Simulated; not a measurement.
Reactions of C₃H₉InOS (`C[CH](C)[In]([OH])[SH]`).

Isolated molecules relaxed with PBE0-D4/def2-TZVP; ΔE leaves out vibrations. CBS: MP2 limit from def2 TZ/QZ plus the TZ coupled-cluster correction, frozen cores. This one scheme is used for every species. DFT in def2-TZVPP. Triplets are unrestricted, without spin–orbit coupling. def2 core potentials past Kr. For I, In outer-core shells are correlated without core-valence functions, which leaves a few kJ/mol of doubt a bond. Each species was taken in one conformer, which may not be the lowest.

| reaction | CCSD(T)/CBS(def2) (kJ/mol) |
| --- | --- |
| `C[CH](C)[In]([OH])[SH]` + NH₃ → `[NH2][In]([OH])[SH]` + `CCC` | -28 |
| `C[CH](C)[In]([OH])[SH]` + HCl → `[OH][In]([SH])[Cl]` + `CCC` | -136 |
| `C[CH](C)[In]([OH])[SH]` + HI → `CC(C)I` + `[OH][InH][SH]` | ? |
| `C[CH](C)[In]([OH])[SH]` + `CBS` → `CCBS` + `C[CH2][In]([OH])[SH]` | ? |
| `C[CH](C)[In]([OH])[SH]` + CH₃OH → `C[O][In]([OH])[SH]` + `CCC` | -42 |
| `C[CH](C)[In]([OH])[SH]` + `O[SiH3]` → `[OH][In]([SH])[O][SiH3]` + `CCC` | -70 |
| `C[CH](C)[In]([OH])[SH]` → `[CH2]` (triplet) + `C[CH2][In]([OH])[SH]` | 433 |

**Question.** Fill in the missing values. (Best estimate.)

**Answer.** The program gave: `C[CH](C)[In]([OH])[SH]` + HI → `CC(C)I` + `[OH][InH][SH]`: +3.4 kJ/mol; `C[CH](C)[In]([OH])[SH]` + `CBS` → `CCBS` + `C[CH2][In]([OH])[SH]`: +7.5 kJ/mol.

Largest T1 diagnostic: 0.016, for `C[O][In]([OH])[SH]`.

Wall times of runs on species here (2 to 15 atoms): PBE0-D4/def2-TZVPP single point (17 runs), 0.2 to 13 s each on 2 to 4 threads, plus one NVIDIA H100 GPU for 2 of the runs; PBE0-D4/def2-TZVP vibrational analysis (12 runs), 1.5 s to 4.3 min each on 2 to 4 threads. They ran on various AMD EPYC, Arm Neoverse and Intel Xeon processors (where recorded). Some hosts and some GPUs were shared, and the program was a development build.
